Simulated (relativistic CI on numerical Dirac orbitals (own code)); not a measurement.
Ac III: what numerical and physical settings do to a radial Dirac CI calculation

Reference input:

```
atom Ac  Z=89  charge=2  electrons=87
nucleus A=227  rms_radius_fm=5.6697
hamiltonian dirac-coulomb  breit=on  qed=on  c_scale=1
orbitals kli  potential=per-configuration
slater_scale 1
correlation none
mixing on
grid step=0.0125 r_max=107.9
scf mixing=0.4 start=green max_iterations=150 tolerance=2e-08 node_fill=0.05
configurations
  [Rn] 7s
  [Rn] 6d
  [Rn] 7p
end
```

Computed lowest total energy -25705.12153 Ha, first excitation 2072.2 cm⁻¹, 38 SCF steps. Runs with settings changed; * marks those that are bad on purpose (the QED terms keep the true α when c is scaled):

| Changed | Outcome | Lowest level | ΔE (Ha) | First excitation (cm⁻¹) | SCF steps | Message |
| --- | --- | --- | --- | --- | --- | --- |
| node fill of the KLI weights 0 | converged | 7s 2S_1/2 | 0.0165 | 2137.9 | 38 |  |
| Breit term off, SCF tolerance 1e-05, SCF mixing 0.1 | converged | 7s 2S_1/2 | -33.3 | 2143.6 | 36 |  |
| Breit term off, speed of light × 10, node fill of the KLI weights 0.01 | converged | 6d 2D_3/2 | 1980 | 36.4 | 36 |  |
| SCF mixing 0.05 | converged | 7s 2S_1/2 | 6.78e-09 | 2072.2 | 48 |  |
| speed of light × 0.05 * | not converged |  |  |  | 1 | SCF of 1s2 2s2 2p6 3s2 3p6 3d10 4s2 4p6 4d10 4f14 5s2 5p6 5d10 6s2 6p6 7s stopped: an orbital could not be found |
| charge 3 * | refused |  |  |  | 0 | configuration [Rn] 7s has 87 electrons, the ion has 86 |

With so few configurations and no correlation, terms lie too far apart (by 10 to 50 % near neutrality), their order can be wrong, and levels of other configurations are missing.
